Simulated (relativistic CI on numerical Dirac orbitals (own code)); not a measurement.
# Mt XII: computed level list

Calculated at this level of theory: Dirac-Coulomb-Breit CI, KLI orbitals optimised for each configuration, model QED (radiative potential, 1s self-energy scaled to tabulated hydrogen-like ionisation energies), unscaled Slater integrals (own radial code, finite nucleus).

Configuration list (outside the closed core [Xe] 4f14): 5d¹⁰5f¹²6s²6p⁶, 5d¹⁰5f¹³6s²6p⁵, 5d¹⁰5f¹²6s²6p⁵6d, 5d¹⁰5f¹³6s6p⁶, 5d¹⁰5f¹¹6s²6p⁶6d, 5d¹⁰5f¹²6s6p⁶6d, 5d¹⁰5f¹²6s²6p⁵7s, 5d¹⁰5f¹¹6s²6p⁶5g, 5d¹⁰5f¹¹6s²6p⁶7s, 5d¹⁰5f¹²6s²6p⁵6g, 5d¹⁰5f¹²6s6p⁶6f, 5d⁹5f¹³6s²6p⁶, 5d¹⁰5f¹³6p⁶6d, 5d¹⁰5f¹²6s²6p⁵8s, 5d¹⁰5f¹²6s6p⁶7s, 5d¹⁰5f¹¹6s²6p⁶8s, 5d¹⁰5f¹³6p⁶7s, 5d¹⁰5f¹¹6s²6p⁶9s, 5d¹⁰5f¹³6p⁶5g, 5d¹⁰5f¹⁴6p⁶, 5d¹⁰5f¹⁴6p⁵6d, 5d¹⁰5f¹⁴6p⁵7s, 5d¹⁰5f¹³6p⁶7p, 5d¹⁰5f¹⁴6p⁵7p, 5d¹⁰5f¹³6p⁵6d7p, 5d¹⁰5f¹³6p⁵7s7p. Double excitations out of closed p, d and f shells are left out; levels of such configurations are missing from the list, as are those of other unlisted configurations, and high levels can miss mixing partners.

| No. | Configuration | Term | J | E (eV) | % | Lifetime (s) | jj configuration (%) |
| --- | --- | --- | --- | --- | --- | --- | --- |
| 1 | 5d¹⁰5f¹³6s²6p⁵ | ³F | 4 | 0.0000 | 76 |  | 5f7/2^7 6p3/2^3 (98) |
| 2 | 5d¹⁰5f¹³6s²6p⁵ | ¹F | 3 | 0.0972 | 50 | 1.46e+03 | 5f7/2^7 6p3/2^3 (99) |
| 3 | 5d¹⁰5f¹³6s²6p⁵ | ³G | 5 | 0.5296 | 100 | 6.49e+00 | 5f7/2^7 6p3/2^3 (100) |
| 4 | 5d¹⁰5f¹³6s²6p⁵ | ¹D | 2 | 2.5254 | 56 | 7.49e-02 | 5f7/2^7 6p3/2^3 (100) |
| 5 | 5d¹⁰5f¹³6s²6p⁵ | ³F | 3 | 4.4947 | 55 | 1.10e-03 | 5f5/2^5 5f7/2^8 6p3/2^3 (99) |
| 6 | 5d¹⁰5f¹³6s²6p⁵ | ³F | 2 | 5.5198 | 53 | 1.01e-03 | 5f5/2^5 5f7/2^8 6p3/2^3 (100) |
| 7 | 5d¹⁰5f¹³6s²6p⁵ | ³G | 4 | 6.4401 | 51 | 6.51e-04 | 5f5/2^5 5f7/2^8 6p3/2^3 (98) |
| 8 | 5d¹⁰5f¹³6s²6p⁵ | ³D | 1 | 6.7410 | 100 | 1.67e-03 | 5f5/2^5 5f7/2^8 6p3/2^3 (100) |
| 9 | 5d¹⁰5f¹²6s²6p⁶ | ³H | 6 | 17.6242 | 96 | 6.53e-04 | 5f7/2^6 (97) |
| 10 | 5d¹⁰5f¹²6s²6p⁶ | ³F | 4 | 18.3873 | 60 | 4.91e-04 | 5f7/2^6 (100) |
| 11 | 5d¹⁰5f¹²6s²6p⁶ | ¹D | 2 | 20.7176 | 51 | 3.96e-04 | 5f7/2^6 (95) |
| 12 | 5d¹⁰5f¹²6s²6p⁶ | ³H | 5 | 22.2979 | 100 | 3.84e-04 | 5f5/2^5 5f7/2^7 (100) |
| 13 | 5d¹⁰5f¹²6s²6p⁶ | ³F | 4 | 23.0708 | 35 | 2.95e-04 | 5f5/2^5 5f7/2^7 (98) |
| 14 | 5d¹⁰5f¹²6s²6p⁶ | ³F | 3 | 23.2906 | 100 | 3.33e-04 | 5f5/2^5 5f7/2^7 (100) |
| 15 | 5d¹⁰5f¹²6s²6p⁶ | ³P | 0 | 24.5217 | 71 | 2.27e-04 | 5f7/2^6 (92) |
| 16 | 5d¹⁰5f¹²6s²6p⁶ | ³P | 2 | 25.4782 | 56 | 2.87e-04 | 5f5/2^5 5f7/2^7 (87) |
| 17 | 5d¹⁰5f¹²6s²6p⁶ | ¹I | 6 | 26.3116 | 96 | 3.59e-04 | 5f5/2^5 5f7/2^7 (97) |
| 18 | 5d¹⁰5f¹²6s²6p⁶ | ³P | 1 | 26.9698 | 100 | 2.67e-04 | 5f5/2^5 5f7/2^7 (100) |
| 19 | 5d¹⁰5f¹²6s²6p⁶ | ³H | 4 | 27.6398 | 66 | 2.13e-04 | 5f5/2^4 5f7/2^8 (99) |
| 20 | 5d¹⁰5f¹²6s²6p⁶ | ¹D | 2 | 29.9193 | 48 | 1.63e-04 | 5f5/2^4 5f7/2^8 (91) |
| 21 | 5d¹⁰5f¹²6s²6p⁶ | ¹S | 0 | 35.6664 | 71 | 8.62e-05 | 5f5/2^4 5f7/2^8 (91) |
| 22 | 5d¹⁰5f¹³6s²6p⁵ | ³D | 3 | 41.9790 | 57 | 1.14e-06 | 5f7/2^7 6p1/2 6p3/2^4 (100) |
| 23 | 5d¹⁰5f¹³6s²6p⁵ | ³G | 4 | 42.7163 | 39 | 1.12e-06 | 5f7/2^7 6p1/2 6p3/2^4 (99) |
| 24 | 5d¹⁰5f¹³6s²6p⁵ | ³G | 3 | 46.0617 | 75 | 1.21e-06 | 5f5/2^5 5f7/2^8 6p1/2 6p3/2^4 (100) |
| 25 | 5d¹⁰5f¹³6s²6p⁵ | ³F | 2 | 48.0167 | 40 | 1.07e-06 | 5f5/2^5 5f7/2^8 6p1/2 6p3/2^4 (99) |
| 26 | 5f¹²(3H)6p⁵<4I°>6d | ⁵G° | 6 | 61.9671 | 66 | 3.05e-08 | 5f7/2^6 6p3/2^3 6d3/2 (92) |
| 27 | 5f¹²(3F)6p⁵<4G°>6d | ⁵D° | 4 | 62.9033 | 25 | 4.81e-08 | 5f7/2^6 6p3/2^3 6d3/2 (97) |
| 28 | 5f¹²(3H)6p⁵<4H°>6d | ⁵F° | 5 | 63.1197 | 42 | 2.75e-09 | 5f7/2^6 6p3/2^3 6d3/2 (90) |
| 29 | 5f¹²(3H)6p⁵<2G°>6d | ³I° | 6 | 63.7568 | 27 | 1.07e-08 | 5f7/2^6 6p3/2^3 6d3/2 (90) |
| 30 | 5f¹²(3H)6p⁵<4I°>6d | ⁵H° | 7 | 63.8476 | 29 | 4.54e-09 | 5f7/2^6 6p3/2^3 6d3/2 (87) |
| 31 | 5f¹²(3H)6p⁵<2H°>6d | ³F° | 4 | 64.1059 | 33 | 1.84e-09 | 5f7/2^6 6p3/2^3 6d3/2 (92) |
| 32 | 5d¹⁰5f¹²6s²6p⁵6d | ³F° | 3 | 64.2123 | 29 | 5.57e-09 | 5f7/2^6 6p3/2^3 6d3/2 (91) |
| 33 | 5f¹²(3H)6p⁵<4H°>6d | ⁵G° | 6 | 64.4532 | 32 | 6.13e-08 | 5f7/2^6 6p3/2^3 6d3/2 (93) |
| 34 | 5f¹²(3F)6p⁵<4G°>6d | ⁵F° | 5 | 64.5368 | 27 | 1.69e-09 | 5f7/2^6 6p3/2^3 6d3/2 (89) |
| 35 | 5f¹²(3H)6p⁵<4H°>6d | ³K° | 8 | 64.5512 | 39 | 2.91e-01 | 5f7/2^6 6p3/2^3 6d3/2 (95) |
| 36 | 5f¹²(3H)6p⁵<4I°>6d | ³L° | 9 | 64.5727 | 54 | 3.25e-01 | 5f7/2^6 6p3/2^3 6d3/2 (95) |
| 37 | 5f¹²(1G)6p⁵<2F°>6d | ³H° | 4 | 64.6886 | 29 | 5.51e-09 | 5f7/2^6 6p3/2^3 6d3/2 (91) |
| 38 | 5f¹²(3H)6p⁵<2H°>6d | ³G° | 5 | 64.7339 | 31 | 7.28e-09 | 5f7/2^6 6p3/2^3 6d3/2 (90) |
| 39 | 5f¹²(3H)6p⁵<4I°>6d | ⁵H° | 7 | 64.7926 | 35 | 6.56e-08 | 5f7/2^6 6p3/2^3 6d3/2 (92) |
| 40 | 5f¹²(3F)6p⁵<2D°>6d | ³D° | 2 | 64.9925 | 30 | 3.64e-09 | 5f7/2^6 6p3/2^3 6d3/2 (95) |
| 41 | 5d¹⁰5f¹²6s²6p⁵6d | ³G° | 5 | 65.0900 | 28 | 8.40e-09 | 5f7/2^6 6p3/2^3 6d3/2 (93) |
| 42 | 5f¹²(3F)6p⁵<2D°>6d | ³F° | 3 | 65.3031 | 27 | 2.19e-09 | 5f7/2^6 6p3/2^3 6d3/2 (92) |
| 43 | 5f¹²(3H)6p⁵<4H°>6d | ³I° | 7 | 65.3736 | 31 | 7.10e-05 | 5f7/2^6 6p3/2^3 6d3/2 (92) |
| 44 | 5f¹²(3F)6p⁵<4G°>6d | ³H° | 6 | 65.4031 | 27 | 4.12e-08 | 5f7/2^6 6p3/2^3 6d3/2 (91) |
| 45 | 5f¹²(3H)6p⁵<2H°>6d | ³F° | 4 | 65.4090 | 34 | 1.73e-09 | 5f7/2^6 6p3/2^3 6d3/2 (95) |
| 46 | 5f¹²(1G)6p⁵<2F°>6d | ³D° | 3 | 65.6156 | 21 | 2.30e-09 | 5f7/2^6 6p3/2^3 6d3/2 (91) |
| 47 | 5f¹²(1G)6p⁵<2F°>6d | ³D° | 1 | 65.6453 | 42 | 5.27e-09 | 5f7/2^6 6p3/2^3 6d3/2 (96) |
| 48 | 5f¹²(1D)6p⁵<2P°>6d | ³F° | 2 | 65.7680 | 35 | 4.10e-09 | 5f7/2^6 6p3/2^3 6d3/2 (93) |
| 49 | 5f¹²(3H)6p⁵<4I°>6d | ⁵I° | 8 | 65.8513 | 38 | 2.68e-02 | 5f7/2^6 6p3/2^3 6d3/2 (90) |
| 50 | 5f¹²(3H)6p⁵<4I°>6d | ⁵H° | 7 | 66.0101 | 29 | 3.71e-08 | 5f7/2^6 6p3/2^3 6d3/2 (90) |
| 51 | 5d¹⁰5f¹²6s²6p⁵6d | ³H° | 6 | 66.1163 | 26 | 1.41e-08 | 5f7/2^6 6p3/2^3 6d3/2 (91) |
| 52 | 5f¹²(3F)6p⁵<4D°>6d | ³F° | 4 | 66.2416 | 21 | 8.74e-09 | 5f7/2^6 6p3/2^3 6d3/2 (90) |
| 53 | 5f¹²(3H)6p⁵<2G°>6d | ³D° | 3 | 66.2623 | 37 | 2.62e-09 | 5f7/2^6 6p3/2^3 6d3/2 (88) |
| 54 | 5d¹⁰5f¹²6s²6p⁵6d | ³D° | 2 | 66.2894 | 25 | 2.04e-09 | 5f7/2^6 6p3/2^3 6d3/2 (89) |
| 55 | 5d¹⁰5f¹²6s²6p⁵6d | ³G° | 5 | 66.7659 | 23 | 1.53e-08 | 5f7/2^6 6p3/2^3 6d3/2 (88) |
| 56 | 5f¹²(1D)6p⁵<2P°>6d | ³D° | 1 | 66.7836 | 52 | 4.66e-09 | 5f7/2^6 6p3/2^3 6d3/2 (86) |
| 57 | 5f¹²(3H)6p⁵<2I°>6d | ³G° | 5 | 67.3442 | 25 | 8.09e-10 | 5f5/2^5 5f7/2^7 6p3/2^3 6d3/2 (93) |
| 58 | 5f¹²(3H)6p⁵<2G°>6d | ³I° | 6 | 67.3522 | 29 | 9.70e-09 | 5f7/2^6 6p3/2^3 6d3/2 (87) |
| 59 | 5f¹²(3H)6p⁵<4I°>6d | ⁵L° | 10 | 67.3909 | 96 | 6.37e-03 | 5f7/2^6 6p3/2^3 6d5/2 (96) |
| 60 | 5f¹²(1D)6p⁵<2P°>6d | ³F° | 2 | 67.3919 | 23 | 2.37e-08 | 5f7/2^6 6p3/2^3 6d3/2 (85) |
| 61 | 5f¹²(3H)6p⁵<4H°>6d | ⁵G° | 4 | 67.4445 | 27 | 1.28e-08 | 5f5/2^5 5f7/2^7 6p3/2^3 6d3/2 (77) |
| 62 | 5d¹⁰5f¹²6s²6p⁵6d | ³D° | 2 | 67.5584 | 26 | 3.09e-09 | 5f7/2^6 6p3/2^3 6d3/2 (83) |
| 63 | 5f¹²(1D)6p⁵<2P°>6d | ³P° | 1 | 67.5662 | 35 | 5.44e-09 | 5f7/2^6 6p3/2^3 6d3/2 (85) |
| 64 | 5f¹²(1D)6p⁵<2F°>6d | ³F° | 3 | 67.5763 | 31 | 1.51e-09 | 5f7/2^6 6p3/2^3 6d3/2 (82) |
| 65 | 5f¹²(3H)6p⁵<2G°>6d | ³F° | 4 | 67.8017 | 33 | 1.25e-09 | 5f7/2^6 6p3/2^3 6d3/2 (77) |
| 66 | 5f¹²(3H)6p⁵<4H°>6d | ⁵K° | 9 | 67.9328 | 78 | 4.77e-03 | 5f7/2^6 6p3/2^3 6d5/2 (96) |
| 67 | 5f¹²(3H)6p⁵<2G°>6d | ³H° | 5 | 67.9737 | 25 | 6.92e-09 | 5f7/2^6 6p3/2^3 6d3/2 (60) |
| 68 | 5f¹²(1D)6p⁵<2F°>6d | ³G° | 4 | 67.9802 | 27 | 2.14e-09 | 5f7/2^6 6p3/2^3 6d3/2 (75) |
| 69 | 5f¹²(3F)6p⁵<4G°>6d | ⁵F° | 3 | 68.0924 | 28 | 2.35e-09 | 5f5/2^5 5f7/2^7 6p3/2^3 6d3/2 (85) |
| 70 | 5f¹²(3F)6p⁵<4G°>6d | ⁵I° | 8 | 68.2495 | 59 | 2.93e-03 | 5f7/2^6 6p3/2^3 6d5/2 (95) |

Energies count from the lowest computed level; ° marks odd parity; lifetimes are radiative, by E1, M1, E2, M2, E3 decay to levels of this space only. Percentages are summed over parent terms; the parents shown are those of the largest component, closed shells are left out there, and <> holds an intermediate term. Filled j subshells are mostly left out of the jj labels.

The mean weight of the leading LS term, summed over parents, in these 70 levels is 47 %, and that of the leading jj configuration (from the same eigenvectors) 92 %, so jj coupling describes them better and the LS labels are nominal.

At this charge transitions that keep the count of f electrons are usually good to a few per cent. Terms inside the open d or f shell come out 10 to 20 % too wide with unscaled integrals. Levels and lines within the n = 5 or 6 shells can be off by up to 10 % or somewhat more, and those that change n by about 2 %, since core polarisation is missing. Levels that differ in their count of f electrons can be misplaced by several ten thousand cm⁻¹, since the correlation energy of f electrons is missing or only estimated; rates across such gaps can be off by orders of magnitude. The computed lowest level isn't the tabulated ground level, which NIST ASD gives as 5f12 3H6; for such ions that label comes from theory and may be the wrong one.

LS names give the leading component of a level, which can be under half, so a name can repeat, a term be missing and a line seem to break the LS rules.

The calculation behind this took 5.3 s of wall time on one thread of Intel Xeon 6975P-C (Granite Rapids). The host was shared with other jobs, which can slow a run.
